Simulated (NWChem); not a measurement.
```csv
,SMILES,formula,geometry optimised at
A,[S]=[Cr]([SH])(=[NH])[OH],CrNH3S2O,B3LYP/6-31G* (spherical d)
B,[OH][Sc]([OH])[OH],ScH3O3,PBE0/def2-SVP
C,COB(F)[SeH],CH4BFOSe,PBE0/def2-SVP
D,CB[SiH3],CH7BSi,PBE-D3(BJ)/def2-SVP
```

Task: Rank by dipole moment, lowest first, as NWChem gives it at PBE0/aug-cc-pVDZ. Flexible species stand in one conformer each, which need not be the lowest.

Result: B (0.01 D), D (1.24 D), C (1.72 D), A (3.34 D)
